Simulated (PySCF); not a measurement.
Electrostatic solvation of a mixed set.

Computed with PySCF at PBE0/pcSseg-1, non-relativistic, each on one gas-phase PBE0-D3(BJ)/def2-SVP geometry that isn't relaxed in the solvent. The solvent is an IEF-PCM continuum (Bondi radii, 1.10 Å for H, scaled by 1.2). The model holds no explicit solvent molecules, cavitation or dispersion. Spin–orbit coupling is left out although an atom past zinc is present.

Question: Order them by E(solvent) − E(gas) in chloroform (ε = 4.711), most negative first (kJ/mol).
A. `F/C=C/Cl` (trans-1-chloro-2-fluoroethylene)
B. `[CH3:1][O:2][c:3]1[cH:4][cH:5][c:6]([Se:7][CH3:8])[cH:9][cH:10]1` with C1–O2–C3–C4 180°, C5–C6–Se7–C8 -1°
C. metal hydrosulfide (`[Na][SH]`)
D. `Cc1ccco1`
E. `[H]/[P:4]=[C:3](\[CH:2]=[CH2:1])[Si:5]([CH3:6])([CH3:7])[CH3:8]` with C1–C2–C3–P4 179°

Answer: C (-56.1), B (-19.5), D (-9.5), E (-8.4), A (-7.3).

```tsv
SMILES	charge	ΔE (kJ/mol)	polarisation term (kJ/mol)	HOMO shift (eV)	dipole gas (D)	dipole solvent (D)	atoms
[Na][SH]	0	-56.1	-64.4	-0.70	8.52	9.88	3
COc1ccc([Se]C)cc1	0	-19.5	-21.5	-0.11	0.89	1.02	20
Cc1ccco1	0	-9.5	-10.2	-0.04	0.57	0.69	12
[H]/P=C(\C=C)[Si](C)(C)C	0	-8.4	-9.1	+0.02	1.35	1.81	21
F/C=C/Cl	0	-7.3	-7.8	+0.09	0.25	0.33	6
```

The polarisation term is half the interaction of the solute with the induced surface charges.

Time and hardware: 10 timed runs behind this (PBE0/pcSseg-1 NMR shielding; inputs of 3 to 21 atoms) took 1.2 to 78 s of wall time each (median 14 s), on one thread of various Arm Neoverse and Intel Xeon processors (where recorded). Some hosts were shared with other jobs, which can slow a run.
